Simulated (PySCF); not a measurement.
Compound: C4H5F3S.
Numbering: `[F:1][C:2]([F:3])([F:4])[S:5][CH:6]1[CH2:7][CH2:8]1` (hydrogens: H9 on C6; H10, H11 on C7; H12, H13 on C8)

The same species was optimised twice, with GFN2-xTB and with PBE0-D3(BJ)/def2-SVP (PySCF), and the same property calculations (PySCF, gas phase) were run on both structures.

| coordinate | GFN2-xTB | PBE0-D3(BJ)/def2-SVP | change |
| --- | --- | --- | --- |
| S5–C6 (Å) | 1.801 | 1.783 | -0.018 |
| C2–S5 (Å) | 1.823 | 1.809 | -0.014 |
| C6–C8 (Å) | 1.498 | 1.503 | +0.005 |
| C6–C7 (Å) | 1.498 | 1.503 | +0.005 |
| C2–F4 (Å) | 1.337 | 1.332 | -0.005 |
| F1–C2 (Å) | 1.337 | 1.333 | -0.004 |
| C7–C8 (Å) | 1.494 | 1.493 | -0.001 |
| C2–F3 (Å) | 1.327 | 1.328 | +0.001 |
| F3–C2–S5 (°) | 110.7 | 108.2 | -2.5 |
| C2–S5–C6 (°) | 97.1 | 98.9 | +1.8 |
| S5–C6–C7 (°) | 119.1 | 120.3 | +1.2 |
| F3–C2–F4 (°) | 107.8 | 108.5 | +0.7 |
| S5–C6–C8 (°) | 117.4 | 116.7 | -0.7 |
| F1–C2–S5 (°) | 112.3 | 112.9 | +0.6 |
| F4–C2–S5 (°) | 111.7 | 112.3 | +0.6 |
| F1–C2–F3 (°) | 107.6 | 108.0 | +0.4 |
| F1–C2–S5–C6 (°) | 66 | 66 | 0 |
| C2–S5–C6–C7 (°) | -77 | -73 | +4 |

Rotational constants: A = 3403, B = 1164, C = 1066 MHz (GFN2-xTB) against A = 3396, B = 1168, C = 1068 MHz (PBE0-D3(BJ)/def2-SVP). Point groups within 0.08 Å: C1 and C1.

On the GFN2-xTB structure: lowest singlet, TDDFT (eV) 5.61 [CAM-B3LYP/def2-SVPD]; lowest triplet, Tamm–Dancoff (eV) 5.07 [CAM-B3LYP/def2-SVPD]; isotropic polarisability (au) 68.4 [CAM-B3LYP/def2-SVPD]; HOMO (eV) -8.86 [CAM-B3LYP/def2-SVPD]; LUMO (eV) 0.86 [CAM-B3LYP/def2-SVPD]; dipole (D) 2.67 [CAM-B3LYP/def2-SVPD]; HOMO (eV) -7.47 [PBE0/pcSseg-1]; LUMO (eV) 0.14 [PBE0/pcSseg-1]; dipole (D) 2.43 [PBE0/pcSseg-1]; GIAO shielding of F1/F3/F4 (mean) (ppm) 229.1 [PBE0/pcSseg-1]; GIAO shielding of C2 (ppm) 43.7 [PBE0/pcSseg-1]; GIAO shielding of S5 (ppm) 346.6 [PBE0/pcSseg-1]; GIAO shielding of C6 (ppm) 168.9 [PBE0/pcSseg-1]; GIAO shielding of C7/C8 (mean) (ppm) 177.4 [PBE0/pcSseg-1].

Question: What do these properties become on the PBE0-D3(BJ)/def2-SVP structure?

Answer: 
| property | level | on GFN2-xTB | on PBE0-D3(BJ)/def2-SVP | change |
| --- | --- | --- | --- | --- |
| lowest singlet, TDDFT (eV) | CAM-B3LYP/def2-SVPD | 5.61 | 5.75 | +0.14 |
| lowest triplet, Tamm–Dancoff (eV) | CAM-B3LYP/def2-SVPD | 5.07 | 5.22 | +0.15 |
| isotropic polarisability (au) | CAM-B3LYP/def2-SVPD | 68.4 | 68.6 | +0.2 |
| HOMO (eV) | CAM-B3LYP/def2-SVPD | -8.86 | -8.87 | -0.01 |
| LUMO (eV) | CAM-B3LYP/def2-SVPD | 0.86 | 0.96 | +0.10 |
| dipole (D) | CAM-B3LYP/def2-SVPD | 2.67 | 2.66 | -0.01 |
| energy, GFN2-xTB geometry as zero (kcal/mol) | CAM-B3LYP/def2-SVPD | 0.0 | -0.6 | -0.6 |
| HOMO (eV) | PBE0/pcSseg-1 | -7.47 | -7.48 | -0.01 |
| LUMO (eV) | PBE0/pcSseg-1 | 0.14 | 0.27 | +0.13 |
| dipole (D) | PBE0/pcSseg-1 | 2.43 | 2.43 | 0.00 |
| energy, GFN2-xTB geometry as zero (kcal/mol) | PBE0/pcSseg-1 | 0.0 | -0.5 | -0.5 |
| GIAO shielding of F1/F3/F4 (mean) (ppm) | PBE0/pcSseg-1 | 229.1 | 232.0 | +2.9 |
| GIAO shielding of C2 (ppm) | PBE0/pcSseg-1 | 43.7 | 45.1 | +1.4 |
| GIAO shielding of S5 (ppm) | PBE0/pcSseg-1 | 346.6 | 364.4 | +17.8 |
| GIAO shielding of C6 (ppm) | PBE0/pcSseg-1 | 168.9 | 171.0 | +2.1 |
| GIAO shielding of C7/C8 (mean) (ppm) | PBE0/pcSseg-1 | 177.4 | 174.8 | -2.6 |

The heavy atoms differ by 0.043 Å rms after alignment. Among bonds between heavy atoms S5–C6 changes most (-0.018 Å). Changes are differences of the printed values. Neither structure is proved a minimum here.

The values belong to the conformer `[F:1][C:2]([F:3])([F:4])[S:5][CH:6]1[CH2:7][CH2:8]1`: F1–C2–S5–C6 66°, C2–S5–C6–C7 -73°.

Wall times with 13 atoms in the input: PBE0/pcSseg-1 NMR shielding (2 runs), 18 to 19 s each; PBE0-D3(BJ)/def2-SVP geometry optimisation, 43 s; TDDFT CAM-B3LYP/def2-SVPD (2 runs), 47 to 83 s each. They ran on one thread (processor not recorded). Each time covers all that its run computed.
